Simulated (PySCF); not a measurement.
## 4'-methoxyacetophenone, C9H10O2

Cartesian coordinates in Å; atom numbers follow the order of the lines, from 1:
```xyz
21

C     3.4421   -0.0432    0.0957
O     2.3361   -0.8737   -0.1334
C     1.1004   -0.3585   -0.0296
C     0.0391   -1.2450   -0.2693
C    -1.2704   -0.8025   -0.1856
C    -1.5598    0.5327    0.1386
C    -2.9460    1.0704    0.2441
C    -4.1025    0.1334   -0.0112
O    -3.1407    2.2337    0.5286
C    -0.4927    1.4053    0.3755
C     0.8266    0.9782    0.2958
H     4.3349   -0.6661   -0.0408
H     3.4792    0.7962   -0.6203
H     3.4434    0.3632    1.1220
H     0.2781   -2.2799   -0.5204
H    -2.0778   -1.5123   -0.3768
H    -4.0509   -0.2881   -1.0270
H    -5.0395    0.6906    0.1060
H    -4.0876   -0.7112    0.6950
H    -0.7314    2.4411    0.6269
H     1.6337    1.6859    0.4866
```

The calculation used PySCF 2.14.0, quadratic response CAM-B3LYP/def2-SVPD first hyperpolarisability, Taylor convention, gas phase. Geometry: PBE0-D3(BJ)/def2-SVP.

(1) Give the tensor of the static β(0;0,0) in the axes of these coordinates.

## Answers

(1) In au, Taylor convention; rows are the first index (the induced dipole):
|  | xx | yy | zz | xy | xz | yz |
| --- | --- | --- | --- | --- | --- | --- |
| x | +798.4 | +30.2 | -13.6 | -291.0 | -55.7 | +5.2 |
| y | -291.0 | +45.2 | +1.7 | +30.2 | +5.2 | +12.7 |
| z | -55.7 | +12.7 | -1.4 | +5.2 | -13.6 | +1.7 |

Norm of βᵢ = ⅓ Σⱼ (βᵢⱼⱼ + βⱼᵢⱼ + βⱼⱼᵢ): 852.0 au, hyper-Rayleigh value 376.4 au.

Run time: the PySCF run behind this (21 atoms in its input) took 1.9 min on one thread of Arm Neoverse V1, with a peak memory of 1.4 GiB. The host was shared with other jobs.
